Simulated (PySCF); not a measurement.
Labels have come off several samples. The candidates:

A. `CC1=CCC/C(=C/Cl)C1`
B. SMILES CO[SiH](OC)P([SiH3])[SiH3]
C. SMILES N#CC#Cc1cc[nH]c1

Spectrum 1. 13C{1H} NMR (computed): δ 132.1 (CH), 122.2 (CH), 121.8 (CH), 112.3 (C), 106.3 (C), 82.0 (C), 74.2 (C).

Spectrum 2. 13C{1H} NMR (computed): δ 148.1 (C), 140.7 (C), 128.6 (CH), 121.8 (CH), 36.7 (CH2), 34.6 (CH2), 32.7 (CH2), 26.6 (CH3).

Spectrum 3. 13C{1H} NMR (computed): δ 53.0 (CH3).

Computational details: GFN2-xTB geometry, shieldings: GIAO PBE0/pcSseg-1, in PySCF (no relativistic terms, no solvent model, rapidly exchanging positions averaged, one computed conformer).

Referencing at the same level of theory: 13C (186.93 ppm) vs TMS. Splittings of carbon signals by F and P are missing where no couplings were computed. Shifts are as computed. Against solution values, carbons near 30 ppm lie about +3 ppm off and those near 130 ppm about +5 ppm; carbons on Cl a further +6 ppm. Of 1211 compounds with measured shifts, 218 miss one by over three times the rms of a fit or turn the order of signals round; such compounds aren't used in these exercises. Carbons bonded to Cl come out too deshielded.

Match each spectrum to its structure.

Answers

1–C, 2–A, 3–B.

- Spectrum 1 (C): 7 13C signals; δC 112.3 is a nitrile carbon; δC 82.0 is an alkyne carbon.
- Spectrum 2 (A): 8 13C signals; δC 148.1 is a fully substituted alkene carbon; δC 140.7 is a fully substituted alkene carbon.
- Spectrum 3 (B): a single 13C signal, at 53.0 ppm (methyl carbon bonded to O).

Time and hardware: 3 timed runs behind this (PBE0/pcSseg-1 NMR shielding; inputs of 13 to 21 atoms) took 38 to 46 s of wall time each, on one thread of various Arm Neoverse processors. The hosts were shared, so the times are rough.
